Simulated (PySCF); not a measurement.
The same groups moved round the core (quinoline methyl). Gas-phase values, no solvent. Strings in code marks are SMILES.

All values below come from PySCF with PBE-D3(BJ)/def2-TZVP // B3LYP-D3(BJ)/def2-SVP. Delta-SCF ions had no search for a lower state. Excitations are Tamm–Dancoff values on a coarser integration grid. The basis has no diffuse functions, so Rydberg states are missing or too high.

| species | T1 excitation (TDA) (eV) | HOMO (eV) | S1 excitation (TDA) (eV) | vertical ionisation energy (Delta-SCF) (eV) | S1 oscillator strength |
|---|---|---|---|---|---|
| `c1(C)ccc2c(cccc2)n1` | [?] | -5.76 | 3.62 | – | 0.001 |
| `Cc1ccc2cccnc2c1` | 3.04 | -5.77 | [?] | 8.19 | 0.001 |
| `Cc1cccc2cccnc12` | 2.92 | -5.69 | [?] | [?] | 0.001 |
| `Cc1ccnc2ccccc12` | 3.01 | -5.78 | 3.56 | 8.22 | 0.001 |
| `Cc1cc2ccccc2nc1` | 3.04 | -5.78 | 3.63 | – | [?] |

Q: Some entries are withheld; supply them.

A: 
- `c1(C)ccc2c(cccc2)n1`, T1 excitation (TDA) (eV): 3.08
- `Cc1ccc2cccnc2c1`, S1 excitation (TDA) (eV): 3.60
- `Cc1cccc2cccnc12`, S1 excitation (TDA) (eV): 3.58
- `Cc1cccc2cccnc12`, vertical ionisation energy (Delta-SCF) (eV): 8.10
- `Cc1cc2ccccc2nc1`, S1 oscillator strength: 0.001
